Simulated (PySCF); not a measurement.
Excitation energy of Rn²⁺ by level of theory

Rn²⁺ [Xe] 4f14 5d10 6s2 6p4 (3P) → Rn²⁺ [Xe] 4f14 5d10 6s1 6p4 6d1 (high-spin determinant), as a difference of total energies. All numbers are calculated (PySCF 2.14, the spin-free X2C one-electron Hamiltonian (Gaussian nucleus), in aug-cc-pwCVTZ-DK3). Correlated levels: valence: [Xe] 4f14 5d10 frozen; valence and next inner shell: [Kr] 4d10 4f14 frozen. The calculations carry no spin-orbit coupling.

```csv
method,excitation energy (cm⁻¹)
UHF,221850
LDA,232250
PBE,227910
PBE0,228330
r2SCAN,228650
MP2 (valence),222830
SCS-MP2 (valence),223720
MP2 (valence and next inner shell),229190
SCS-MP2 (valence and next inner shell),228420
```

Spin-orbit coupling is strong in these open shells (close to jj coupling). The scalar numbers leave it out and a first-order estimate fails, so it can dominate the gap to the real levels.

The promoted electron is Rydberg-like, and one or two diffuse shells describe it only roughly, which tends to raise the upper state.

One determinant can mix LS terms or lose the atom's symmetry, so its energy needn't be that of a pure term.
